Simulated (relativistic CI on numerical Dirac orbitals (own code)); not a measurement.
Radial Dirac CI calculation of Sm I: levels, rates and radial parameters.

Command:

```sh
python run_levels.py task.json out
```

Input:

```
atom Sm  Z=62  charge=0  electrons=62
nucleus A=152  rms_radius_fm=5.0819
hamiltonian dirac-coulomb  breit=on  qed=on  c_scale=1
orbitals kli  potential=per-configuration
slater_scale 0.85
correlation p86
mixing on
configurations
  [Xe] 4f6 6s2
  [Xe] 4f6 5d 6s
  [Xe] 4f6 6s 6p
  [Xe] 4f5 5d 6s2
  [Xe] 4f5 6s2 6p
  [Xe] 4f6 6p2
  [Xe] 4f5 6s2 7p
  [Xe] 4f6 6s 6f
  [Xe] 4f5 6s2 8s
  [Xe] 4f7 7s
end
```

Hardware: one thread of Neoverse-V1, on a shared host. Rates were computed among at most 60 levels.

Q: How large is the problem, and how long does it take?

A: 25858 determinants at the lowest M give 25858 levels; 185 SCF iterations in all; about 170 s of CPU and 1.9 GiB at the peak.
